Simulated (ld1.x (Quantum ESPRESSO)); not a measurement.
**u(r) = r·R(r): atom against pseudo-atom (Pu)**

Columns: radius, all-electron u(r) and pseudo u(r) of the 6d shell (level -1.32 eV) of plutonium in the configuration [Xe] 4f14 5d10 5f6 6s2 6p6 6d0 7s2 7p0; PBE, scalar-relativistic, TM scheme, ld1.x (Quantum ESPRESSO) 7.5.

```tsv
r (bohr)	all-electron	pseudo
0.180	-0.0632	-0.0013
0.360	-0.0592	-0.0100
0.540	0.1754	-0.0319
0.720	0.2180	-0.0703
0.900	0.1108	-0.1251
1.080	-0.0445	-0.1925
1.260	-0.1922	-0.2666
1.440	-0.3124	-0.3402
1.620	-0.4019	-0.4066
1.800	-0.4642	-0.4609
1.980	-0.5044	-0.5007
2.160	-0.5277	-0.5261
2.340	-0.5386	-0.5387
2.520	-0.5405	-0.5414
2.700	-0.5361	-0.5370
2.880	-0.5274	-0.5279
3.060	-0.5157	-0.5159
3.240	-0.5020	-0.5020
3.420	-0.4870	-0.4870
3.600	-0.4711	-0.4711
3.780	-0.4547	-0.4547
3.960	-0.4379	-0.4379
4.140	-0.4209	-0.4209
4.320	-0.4037	-0.4037
4.500	-0.3867	-0.3867
4.680	-0.3697	-0.3697
```

How many radial nodes do the two functions have?

The all-electron 6d function has n − l − 1 = 3 (the table is too coarse to show those close to the nucleus); the pseudo-wave has 0, since the states of the same l below it are removed with the core.

At about which radius was the pseudo-wave matched?

3.60 bohr. The columns agree to 0.0005 from 3.06 bohr on; several derivatives are matched, so the curves merge somewhat inside the radius.

Is the pseudo-wave norm-conserving?

Yes: the TM scheme keeps the norm inside the radius equal to the all-electron one, which fixes the energy derivative of the logarithmic derivative at the level.

Time and hardware: the run behind this took 11 s on one thread (processor not recorded).
